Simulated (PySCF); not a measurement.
Isomers of C3H13FSi3.

All values: PBE0/pcSseg-1 (PySCF) at GFN2-xTB geometries, gas phase, one conformer each.

(1) Rank by the highest Hirshfeld charge on any atom, lowest value first.
A. `[CH3:1][CH2:2][CH2:3][SiH2:4][SiH2:5][SiH2:6][F:7]` with C1–C2–C3–Si4 -60°, C2–C3–Si4–Si5 -47°, C3–Si4–Si5–Si6 -38°, Si4–Si5–Si6–F7 65°
B. `[CH3:1][C@H:2]([SiH2:3][F:4])[SiH2:5][CH2:6][SiH3:7]` with C1–C2–Si3–F4 178°, C1–C2–Si5–C6 -57°, C2–Si5–C6–Si7 179°
C. `[CH3:1][CH2:2][Si:3]([SiH3:4])([SiH3:5])[CH2:6][F:7]` with C1–C2–Si3–Si4 72°, C2–Si3–C6–F7 -177°

(2) Rank by dipole moment, lowest first.
A. `[CH3:1][C@H:2]([SiH2:3][F:4])[SiH2:5][CH2:6][SiH3:7]` with C1–C2–Si3–F4 178°, C1–C2–Si5–C6 -57°, C2–Si5–C6–Si7 179°
B. `[CH3:1][Si@@H:2]([CH2:3][SiH3:4])[CH2:5][SiH2:6][F:7]` with C1–Si2–C3–Si4 61°, C1–Si2–C5–Si6 -174°, Si2–C5–Si6–F7 -174°
C. `[CH3:1][CH2:2][CH2:3][SiH2:4][SiH2:5][SiH2:6][F:7]` with C1–C2–C3–Si4 -60°, C2–C3–Si4–Si5 -47°, C3–Si4–Si5–Si6 -38°, Si4–Si5–Si6–F7 65°

(3) Rank by the highest IAO charge on any atom, highest value first.
A. `[CH3:1][CH2:2][CH2:3][SiH2:4][SiH2:5][SiH2:6][F:7]` with C1–C2–C3–Si4 -60°, C2–C3–Si4–Si5 -47°, C3–Si4–Si5–Si6 -38°, Si4–Si5–Si6–F7 65°
B. `[CH3:1][C@H:2]([SiH2:3][F:4])[SiH2:5][CH2:6][SiH3:7]` with C1–C2–Si3–F4 178°, C1–C2–Si5–C6 -57°, C2–Si5–C6–Si7 179°
C. `[CH3:1][CH2:2][Si:3]([SiH3:4])([SiH3:5])[CH2:6][F:7]` with C1–C2–Si3–Si4 72°, C2–Si3–C6–F7 -177°

## Answers

(1) C (+0.216 e), A (+0.342 e), B (+0.418 e).

(2) C (0.94 D), B (2.28 D), A (2.51 D).

(3) B (+1.086 e), A (+0.824 e), C (+0.458 e).

All values together:

| SMILES | μ (D) | HOMO (eV) | LUMO (eV) | lowest IAO charge (e) | highest IAO charge (e) | lowest Hirshfeld charge (e) | highest Hirshfeld charge (e) |
| --- | --- | --- | --- | --- | --- | --- | --- |
| C[Si@@H](C[SiH3])C[SiH2]F | 2.28 | -8.56 | 0.23 | -0.859 (C) | +1.091 (Si) | -0.253 (C) | +0.421 (Si) |
| CCC[SiH2][SiH2][SiH2]F | 0.94 | -8.29 | -0.89 | -0.550 (F) | +0.824 (Si) | -0.207 (F) | +0.342 (Si) |
| C[C@H]([SiH2]F)[SiH2]C[SiH3] | 2.51 | -8.07 | 0.05 | -0.820 (C) | +1.086 (Si) | -0.245 (C) | +0.418 (Si) |
| CC[Si]([SiH3])([SiH3])CF | 2.31 | -8.10 | -0.53 | -0.506 (C) | +0.458 (Si) | -0.154 (C) | +0.216 (Si) |

Conformers: `[CH3:1][Si@@H:2]([CH2:3][SiH3:4])[CH2:5][SiH2:6][F:7]` with C1–Si2–C3–Si4 61°, C1–Si2–C5–Si6 -174°, Si2–C5–Si6–F7 -174°; `[CH3:1][CH2:2][CH2:3][SiH2:4][SiH2:5][SiH2:6][F:7]` with C1–C2–C3–Si4 -60°, C2–C3–Si4–Si5 -47°, C3–Si4–Si5–Si6 -38°, Si4–Si5–Si6–F7 65°; `[CH3:1][C@H:2]([SiH2:3][F:4])[SiH2:5][CH2:6][SiH3:7]` with C1–C2–Si3–F4 178°, C1–C2–Si5–C6 -57°, C2–Si5–C6–Si7 179°; `[CH3:1][CH2:2][Si:3]([SiH3:4])([SiH3:5])[CH2:6][F:7]` with C1–C2–Si3–Si4 72°, C2–Si3–C6–F7 -177°.

Timing: 4 timed runs behind this (PBE0/pcSseg-1 NMR shielding; inputs of 20 atoms) took 58 to 75 s of wall time each, on one thread of Arm Neoverse N1. The hosts were shared with other jobs, which can slow a run.
